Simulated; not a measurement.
Results of a calculation; reference values are marked as such.
Q: Coulomb parameter of the 6d shell of the hassium ion Hs+ in the model configuration [Rn] 5f14 6d4 7s2 7p1, as a second difference U = [E(n + 1) + E(n - 1) - 2 E(n)] / (1)^2 with all orbitals relaxed. "Bare": the charge of the atom changes with n. "Screened": the 7p shell takes up the change at fixed total charge, which measures U(6d,6d) + U(7p,7p) - 2 U(6d,7p). Code: a radial shooting solver on a logarithmic mesh with Libxc functionals. Model: scalar-relativistic Kohn-Sham, LDA (Slater exchange, Perdew-Wang correlation), spin-unpolarised, spherical densities, finite nucleus; Fermi nuclear charge, rms radius 5.97 fm (estimated from 0.836 A^(1/3) + 0.57 fm). Estimate both.

A: U(bare) = 9.773 eV, U(screened by 7p) = 1.673 eV, against the Slater integral F0(6d,6d) = 13.048 eV with frozen orbitals.

Run times: 5 timed runs behind this took 0.14 to 0.17 s of wall time each (median 0.14 s), on one thread (processor not recorded).
